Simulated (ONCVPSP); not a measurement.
# C (Z = 6): ONCV pseudisation with PBEsol, scalar-relativistic reference atom.

The input file (ONCVPSP 4.0.1):

```
# ATOM AND REFERENCE CONFIGURATION
# atsym  z   nc   nv     iexc    psfile
  C 6.00    1    2  -116133      upf
#
#   n    l    f
    1    0    2.00
    2    0    2.00
    2    1    2.00
#
# PSEUDOPOTENTIAL AND OPTIMIZATION
# lmax
    1
#
#   l,   rc,      ep,       ncon, nbas, qcut
    0    1.25    0.00    4    9    6.20
    1    1.85    0.00    4    8    8.50
#
# LOCAL POTENTIAL
# lloc, lpopt,  rc(5),   dvloc0
    4    5    0.95   -1.00
#
# VANDERBILT-KLEINMAN-BYLANDER PROJECTORs
# l, nproj, debl
    0    2    1.60
    1    1    1.70
#
# MODEL CORE CHARGE
# icmod, fcfact, rcfact
    3    2.50    1.10
#
# LOG DERIVATIVE ANALYSIS
# epsh1, epsh2, depsh
   -2.00    5.00    0.02
#
# OUTPUT GRID
# rlmax, drl
    6.00    0.01
#
# TEST CONFIGURATIONS
# ncnf
    4
# nvcnf
#   n    l    f
    2
    2    0    2.00
    2    1    1.00
#
    2
    2    0    2.00
    2    1    0.00
#
    2
    2    0    1.00
    2    1    0.00
#
    2
    2    0    2.00
    2    1    1.50
#
```

Command:

```bash
oncvpsp.x < C.dat > C.out
```

Output (shortened: citation, most of the input echo, consistency checks and plot data are left out):

```
ONCVPSP  (Optimized Norm-Conservinng Vanderbilt PSeudopotential)
scalar-relativistic version 4.0.1

#   n    l    f        energy (Ha)
    1    0    2.00    -9.9974744E+00
    2    0    2.00    -5.0156560E-01
    2    1    2.00    -1.9233060E-01

Reference configufation results
  iterations    25
  all-electron total energy (Ha)   -3.75933575D+01

Begin loop to  construct optimized pseudo wave functions
and semi-local pseudopoentials for all angular momenta

   Wellstate for l =  0  n =  3
     eigenvalue =   1.0984
     asymptotic potential =   1.5984
     half-point radius =  2.6922

Calculating optimized projector #   1

 for l=   0

    Fraction of norm inside rc  0.366047
    Optimizing pswf for qcut=   6.19 a_B^-1,  ecut=  19.18 Ha
    Residual kinetic energy error=  2.84D-04 Ha

    Energy error per electron        Cutoff
         Ha          eV             Ha
         0.01000     0.27211       10.25
         0.00100     0.02721       16.11
         0.00010     0.00272       35.85
         0.00001     0.00027      142.65

Calculating optimized projector #   2

 for l=   0

    Fraction of norm inside rc  0.166333
    Optimizing pswf for qcut=   6.19 a_B^-1,  ecut=  19.18 Ha
    Residual kinetic energy error=  4.38D-04 Ha

    Energy error per electron        Cutoff
         Ha          eV             Ha
         0.01000     0.27211       11.12
         0.00100     0.02721       17.22
         0.00010     0.00272       32.18
         0.00001     0.00027       93.35

Calculating optimized projector #   1

 for l=   1

    Fraction of norm inside rc  0.609623
    Optimizing pswf for qcut=   8.50 a_B^-1,  ecut=  36.16 Ha
    Residual kinetic energy error=  8.46D-09 Ha

    Energy error per electron        Cutoff
         Ha          eV             Ha
         0.01000     0.27211       13.41
         0.00100     0.02721       19.08
         0.00010     0.00272       23.88
         0.00001     0.00027       27.84

Construct Vanderbilt / Kleinmman-Bylander projectors

B matrix Hermiticity error, ll=   0
   1   2    7.5259E-05

  Orthonormal projector coefficients  7.8555E+00  1.2190E+00

Model core correction analysis
  based on d2Exc/dn_idn_j

d2excae - all-electron derivatives

   -5.004443D-02   -4.286512D-02
   -4.286881D-02   -4.054917D-02

d2excps - pseudofunction derivatives with no core correction

   -5.013087D-02   -4.496408D-02
   -4.496617D-02   -4.271972D-02

rms 2nd derivative error    1.838703E-03

rmatch, rhocmatch    0.5681    2.5669

Teter function model core charge with specified parameters

d2excps - pseudofunction derivatives with core correction

   -4.955287D-02   -4.469519D-02
   -4.469675D-02   -4.247274D-02

rms 2nd derivative error    1.630357E-03

Pseudoatom total energy   -5.335821

Diagnostic tests using Vanderbilt-Kleinman-Bylander pseudopotentials
  1 or more projectors used as specified by nproj input data

   l    rcore       rmatch      e in        delta e   norm test  slope test

   0   1.2512710   1.2892623  -0.5015656  -0.0000049   1.0000264   1.0000748
   0   1.2512710   1.2892623   1.0984344   0.0000030   1.0001213   1.0001213

   1   1.8570265   1.9134098  -0.1923306  -0.0000010   0.9999993   1.0000066

 Testing for bound ghosts
   n   l    E NL Schr. Eq   E Basis Diag.   E Cutoff

   1   0       -0.501571       -0.481623    221.67

   2   1       -0.192332       -0.188079     64.27

 Testing for highly-localized positive-energy ghosts
       l    <radius>/rc     E Basis Diag.   E Cutoff

Test configuration 0

   n   l     f        eae           eps        diff
   1   0  2.0000   -9.99747441
   2   0  2.0000   -0.50156560   -0.50157052   -4.92D-06
   2   1  2.0000   -0.19233060   -0.19233165   -1.05D-06

    Total energies and differences
      AE_ref= -3.75933575D+01  AE_tst= -3.75933575D+01  dif=  0.00D+00
      PS_ref= -5.33582133D+00  PS_tst= -5.33582133D+00  dif=  0.00D+00
      PSP excitation error=  0.00D+00

Test configuration 1

   n   l     f        eae           eps        diff
   1   0  2.0000  -10.54785737
   2   0  2.0000   -0.94151944   -0.94112267    3.97D-04
   2   1  1.0000   -0.62131130   -0.61958066    1.73D-03

    Total energies and differences
      AE_ref= -3.75933575D+01  AE_tst= -3.71968820D+01  dif=  3.96D-01
      PS_ref= -5.33582133D+00  PS_tst= -4.93987563D+00  dif=  3.96D-01
      PSP excitation error=  5.30D-04

Test configuration 2

   n   l     f        eae           eps        diff
   1   0  2.0000  -11.28617539
   2   0  2.0000   -1.47651988   -1.47103285    5.49D-03

    Total energies and differences
      AE_ref= -3.75933575D+01  AE_tst= -3.63142155D+01  dif=  1.28D+00
      PS_ref= -5.33582133D+00  PS_tst= -4.06277545D+00  dif=  1.27D+00
      PSP excitation error=  6.10D-03

Test configuration 3

   n   l     f        eae           eps        diff
   1   0  2.0000  -12.14149460
   2   0  1.0000   -2.05186602   -2.04092162    1.09D-02

    Total energies and differences
      AE_ref= -3.75933575D+01  AE_tst= -3.45515773D+01  dif=  3.04D+00
      PS_ref= -5.33582133D+00  PS_tst= -2.30795776D+00  dif=  3.03D+00
      PSP excitation error=  1.39D-02

Test configuration 4

   n   l     f        eae           eps        diff
   1   0  2.0000  -10.24752781
   2   0  2.0000   -0.70771968   -0.70775508   -3.54D-05
   2   1  1.5000   -0.39134067   -0.39096091    3.80D-04

    Total energies and differences
      AE_ref= -3.75933575D+01  AE_tst= -3.74488371D+01  dif=  1.45D-01
      PS_ref= -5.33582133D+00  PS_tst= -5.19136576D+00  dif=  1.44D-01
      PSP excitation error=  6.48D-05
```

The run took about 3 s on one core of a shared server CPU.
